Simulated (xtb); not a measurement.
The xtb input:
```
$ xtb coord --gfn 0 --uhf 1 --json

# file coord
$coord
     -0.0182288084       0.1167211640       2.6326233657  n
      0.0198826589       0.1051377097      -2.4973086005  c
      0.0159327912       2.1921432482       1.3918249781  c
     -0.0359440649      -2.0935415909       1.4506862053  c
     -0.0172208474      -2.1584418536      -1.1648291863  c
      0.0377315190       2.3934482701      -1.2076559172  c
      0.0349858037       0.0937554924      -4.5411749986  h
     -0.0647862933      -3.7801461000       2.6039511937  h
     -0.0313514257      -3.9460634112      -2.1472090948  h
      0.0664612521       4.1829310945      -2.1802356493  h
$end
```

What does this run give for the total energy, partial charges in atom order?


The total energy is -15.6120 Eh and the partial charges in atom order is N1 -0.65, C2 -0.03, C3 0.30, C4 0.32, C5 -0.18, C6 -0.15, H7 0.10, H8 0.07, H9 0.11, H10 0.11.
